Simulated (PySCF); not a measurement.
Al2(mu-Br)2(OH)4 (Al2Br2H4O4), SMILES [Al]([Br])([OH])[OH].[OH][Al]([OH])[Br] (of the two monomers; the molecule is their bridged dimer), neutral, multiplicity 1.

Geometry: ωB97X-D3(BJ)/def2-SVP. The isomer is the one that the SMILES or the coordinates give; other isomers of the formula were not compared. Other conformers were not sampled.

Computed with r2SCAN/def2-SVP run with PySCF.

Gas-phase values at a fixed geometry.

Computed frontier levels, gap, dipole moment and polarisability:
```yaml
highest_occupied_level: -7.20 eV
lowest_empty_level: -0.38 eV
orbital_gap: 6.82 eV
dipole_moment: 0.01 D
quadrupole, principal values (traceless, Buckingham form, about the centre of nuclear charge): -24.12, 4.63, 19.48 D·Å
mean_static_polarisability: 77.8 bohr³ (11.53 Å³)
polarisability_principal_values: 67.7, 77.4, 88.3 bohr³
```
